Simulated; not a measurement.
Geometry (Å), basis def2-TZVP:
```xyz
3

Sb     0.08198    -0.04034     0.76860
F      0.94211     1.67806    -0.40725
F     -1.03031    -1.60123    -0.41473
```

Output of a run of the program:

```
Functional definition: B3LYP
integrals: 0.03 GiB planned
748 factors; their error is unknown
mean field: 0.30 GiB planned
mean field evaluation 1: about -11977.0102 eV, gradient 2.2e1 eV
mean field evaluation 2: about -11975.9897 eV, gradient 3.4e1 eV
mean field evaluation 4: about -11977.6919 eV, gradient 1.1e0 eV
mean field evaluation 8: about -11977.8536 eV, gradient 9.3e-2 eV
mean field evaluation 16: about -11977.8536 eV, gradient 1.7e-5 eV
mean field -11977.85364277 eV, -440.1780024910 hartree, gradient 1.7e-5 eV, S^2 0.000000; 0 other end points of the search recorded, 0 dependent functions left out
the calculation of the forces begins
reference -11977.85383315 eV, -440.1780094873 hartree; 21, 21 occupied and 91, 91 virtual orbitals, 748 factors
relax step   1: F+E_penalty+E_count = -11977.91421745 eV  Δ(F+E_penalty+E_count) = +0.000e0 eV  max|allowed force component| = 1.580e0 eV/Å  Δτ_max = 0.0000 Å  (31 SCF iters, accepted)
these checks for a lower state are left out or cut short: starts, cluster_reference, orbital_swaps, neighbouring_geometries, increment
integrals: 0.03 GiB planned
748 factors; their error is unknown
mean field: 0.31 GiB planned
mean field -11978.37123826 eV, -440.1970237743 hartree, gradient 1.1e-5 eV, S^2 0.000000; 0 other end points of the search recorded, 0 dependent functions left out
the calculation of the forces begins
reference -11978.37143200 eV, -440.1970308941 hartree; 21, 21 occupied and 91, 91 virtual orbitals, 748 factors
relax step   2: F+E_penalty+E_count = -11978.43332731 eV  Δ(F+E_penalty+E_count) = -5.191e-1 eV  max|allowed force component| = 4.014e-1 eV/Å  Δτ_max = 0.1945 Å  (39 SCF iters, accepted)
these checks for a lower state are left out or cut short: starts, cluster_reference, orbital_swaps, neighbouring_geometries, increment
integrals: 0.03 GiB planned
748 factors; their error is unknown
mean field: 0.31 GiB planned
mean field evaluation 32: about -11978.5331 eV, gradient 5.8e-3 eV
mean field -11978.53307343 eV, -440.2029711073 hartree, gradient 1.0e-5 eV, S^2 0.000000; 0 other end points of the search recorded, 0 dependent functions left out
the calculation of the forces begins
reference -11978.53326381 eV, -440.2029781034 hartree; 21, 21 occupied and 91, 91 virtual orbitals, 748 factors
relax step   3: F+E_penalty+E_count = -11978.59665443 eV  Δ(F+E_penalty+E_count) = -1.633e-1 eV  max|allowed force component| = 2.242e-1 eV/Å  Δτ_max = 0.1948 Å  (39 SCF iters, accepted)
these checks for a lower state are left out or cut short: starts, cluster_reference, orbital_swaps, neighbouring_geometries, increment
integrals: 0.03 GiB planned
748 factors; their error is unknown
mean field: 0.31 GiB planned
mean field -11978.54252856 eV, -440.2033185767 hartree, gradient 9.1e-6 eV, S^2 0.000000; 0 other end points of the search recorded, 0 dependent functions left out
the calculation of the forces begins
reference -11978.54271694 eV, -440.2033254998 hartree; 21, 21 occupied and 91, 91 virtual orbitals, 748 factors
relax step   4: F+E_penalty+E_count = -11978.60689564 eV  Δ(F+E_penalty+E_count) = -1.024e-2 eV  max|allowed force component| = 7.772e-2 eV/Å  Δτ_max = 0.0919 Å  (32 SCF iters, accepted)
these checks for a lower state are left out or cut short: starts, cluster_reference, orbital_swaps, neighbouring_geometries, increment
integrals: 0.03 GiB planned
748 factors; their error is unknown
mean field: 0.31 GiB planned
mean field -11978.54538184 eV, -440.2034234328 hartree, gradient 1.0e-5 eV, S^2 0.000000; 0 other end points of the search recorded, 0 dependent functions left out
the calculation of the forces begins
reference -11978.54557067 eV, -440.2034303722 hartree; 21, 21 occupied and 91, 91 virtual orbitals, 748 factors
relax step   5: F+E_penalty+E_count = -11978.60950435 eV  Δ(F+E_penalty+E_count) = -2.609e-3 eV  max|allowed force component| = 9.072e-3 eV/Å  Δτ_max = 0.0302 Å  (33 SCF iters, accepted)
these checks for a lower state are left out or cut short: starts, cluster_reference, orbital_swaps, neighbouring_geometries, increment
integrals: 0.03 GiB planned
748 factors; their error is unknown
mean field: 0.31 GiB planned
mean field -11978.54527930 eV, -440.2034196645 hartree, gradient 1.0e-5 eV, S^2 0.000000; 0 other end points of the search recorded, 0 dependent functions left out
the calculation of the forces begins
reference -11978.54546806 eV, -440.2034266013 hartree; 21, 21 occupied and 91, 91 virtual orbitals, 748 factors
relax step   6: F+E_penalty+E_count = -11978.60941294 eV  Δ(F+E_penalty+E_count) = +9.140e-5 eV  max|allowed force component| = 5.796e-2 eV/Å  Δτ_max = 0.0036 Å  (34 SCF iters, rejected (line search))
these checks for a lower state are left out or cut short: starts, cluster_reference, orbital_swaps, neighbouring_geometries, increment
integrals: 0.03 GiB planned
748 factors; their error is unknown
mean field: 0.31 GiB planned
mean field evaluation 64: about -11978.5454 eV, gradient 5.7e-3 eV
mean field -11978.54538078 eV, -440.2034233942 hartree, gradient 1.0e-5 eV, S^2 0.000000; 0 other end points of the search recorded, 0 dependent functions left out
the calculation of the forces begins
reference -11978.54556959 eV, -440.2034303326 hartree; 21, 21 occupied and 91, 91 virtual orbitals, 748 factors
relax step   7: F+E_penalty+E_count = -11978.60951260 eV  Δ(F+E_penalty+E_count) = -8.256e-6 eV  max|allowed force component| = 3.440e-4 eV/Å  Δτ_max = 0.0013 Å  (34 SCF iters, accepted)
integrals: 0.03 GiB planned
748 factors; their error is unknown
mean field: 0.31 GiB planned
mean field -11978.54538078 eV, -440.2034233942 hartree, gradient 1.0e-5 eV, S^2 0.000000; 1 other end points of the search recorded, 0 dependent functions left out
the calculation of the forces begins
reference -11978.54556959 eV, -440.2034303326 hartree; 21, 21 occupied and 91, 91 virtual orbitals, 748 factors
Total energy: -11978.60970141 eV, -440.2057871335 hartree
Atom 0 at     0.094052    -0.047720     0.880909 Å, force     0.000033    -0.000017     0.000291 eV/Å
Atom 1 at     0.711140     1.307788    -0.464235 Å, force    -0.000218    -0.000327    -0.000145 eV/Å
Atom 2 at    -0.811418    -1.223571    -0.470056 Å, force     0.000185     0.000344    -0.000146 eV/Å
Dipole moment:     0.057441    -0.035785     0.537018 e Å
```

Task: Write an input that produces this run.

Result: This is not unique; one that fits is 
Input:
```yaml
crystal:
  periodic: [false, false, false]
  atoms:
    - {symbol: Sb, position_ang: [0.08197534, -0.04034180, 0.76859749]}
    - {symbol: F, position_ang: [0.94210563, 1.67806480, -0.40725161]}
    - {symbol: F, position_ang: [-1.03030712, -1.60122635, -0.41472802]}
basis:
  gaussian:
    orbitals: def2-TZVP
hamiltonian:
  xc: b3lyp
  dispersion: d3bj
total_charge: -1
relax: {f_tol: 0.002, max_steps: 150}
```
